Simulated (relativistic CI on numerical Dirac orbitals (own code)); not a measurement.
## Radial parameters of No LXXV

Computed by Dirac-Coulomb-Breit CI, separate exchange-only KLI orbitals for each configuration, model QED, unscaled Slater integrals (own radial code, finite nucleus).

Slater integrals F^k, G^k are unscaled and averaged over j, outside the closed core [Ne]; ζ comes from projecting the Hamiltonian with its Breit term on Σ l·s of the shell.

- 3s2 3p6 3d9 4s: ζ(3d) = 988400, G^2(3d,4s) = 102900 cm⁻¹; <r>(3d) = 0.1169, <r^2>(3d) = 0.01586, <r>(4s) = 0.2409, <r^2>(4s) = 0.06566 (bohr units).
- 3s2 3p6 3d9 4p: ζ(3d) = 988630, F^2(3d,4p) = 299030, G^1(3d,4p) = 95799, G^3(3d,4p) = 97879, ζ(4p) = 3.1182e+06 cm⁻¹; <r>(3d) = 0.1169, <r^2>(3d) = 0.01586, <r>(4p) = 0.2524, <r^2>(4p) = 0.07267 (bohr units).
- 3s2 3p6 3d9 4d: ζ(3d) = 988420, F^2(3d,4d) = 317380, F^4(3d,4d) = 164100, G^0(3d,4d) = 97878, G^2(3d,4d) = 128030, G^4(3d,4d) = 102100, ζ(4d) = 364830 cm⁻¹; <r>(3d) = 0.1169, <r^2>(3d) = 0.01587, <r>(4d) = 0.2501, <r^2>(4d) = 0.07181 (bohr units).

Averages of the first 10 configurations, taken without configuration mixing, which lowers the lowest level and can move excited configurations by several eV; other configurations of the list can lie among them:

```csv
Configuration,Parity,States,Average energy above the lowest level (eV)
3s2 3p6 3d10,even,1,0.7
3s2 3p6 3d9 4s,even,20,3470.4
3s2 3p6 3d9 4p,odd,60,4032.0
3s2 3p6 3d9 4d,even,100,4535.6
3s2 3p5 3d10 4s,odd,12,4792.6
3s2 3p6 3d9 4f,odd,140,4848.2
3s2 3p6 3d8 4s2,even,45,6993.6
3s2 3p5 3d10 4p,even,36,5354.8
3s2 3p6 3d8 4s 4p,odd,540,7546.0
3s2 3p5 3d10 4d,odd,60,5857.2
```

Cost: the run behind this took 0.67 s (wall time) on one thread (processor not recorded).
